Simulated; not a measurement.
Consider the cleavage of the B–Ge bond: `C[BH][GeH2][CH3]` + `NCS` → `CBSCN` + `[CH3][GeH3]`.

Calculated with an electronic-structure code (gas phase, PBE0-D4/def2-TZVP geometries, no zero-point term in ΔE). CCSD(T)/CBS adds triple-zeta CCSD(T) − MP2 to the extrapolated MP2 energy (def2 sets, frozen cores). Functionals use def2-TZVPP. B3LYP here is the variant with VWN-RPA as its local correlation; programs differ in this. For Ge outer-core shells are correlated without core-valence functions, which leaves a few kJ/mol of doubt a bond. Scalar relativity is left out up to krypton. Each species was taken in one conformer, which may not be the lowest.

```csv
level,ΔE (kJ/mol)
PBE-D4,-136.5
B3LYP-D4,-133.4
ωB97X-V,-129.3
B2PLYP,-133.7
B3LYP,-131.1
MP2/def2-TZVPP,-136.4
HF/def2-QZVPP,-123.5
MP2/CBS(def2),-134.0
```

(1) What does CCSD(T)/CBS give? (Estimate.)

Largest T1 diagnostic among the species: 0.013.

Answers

(1) Computed: -127.6 kJ/mol. The listed levels differ from it by -8.9, -5.8, -1.7, -6.1, -3.5, -8.8, 4.1, -6.4 kJ/mol.

In def2-TZVPP, CCSD(T) changes the Hartree–Fock value by −6.4 kJ/mol (the triples alone add −4.4 kJ/mol) and MP2 changes it by −12.8 kJ/mol.

CCSD(T)/CBS has its own doubt, a few kJ/mol and more with outer-core shells, so smaller differences from it don't rank the levels.

Wall times of runs on species here (8 to 13 atoms): PBE-D4/def2-TZVPP single point (4 runs), 1.6 to 2.9 s each; CCSD(T)/def2-TZVPP single point (4 runs), 24 s to 4.6 min each. They ran on 2 to 4 threads of Arm Neoverse V1 or Arm Neoverse V2 (where recorded). Some hosts were shared with other jobs. The program was a development build.
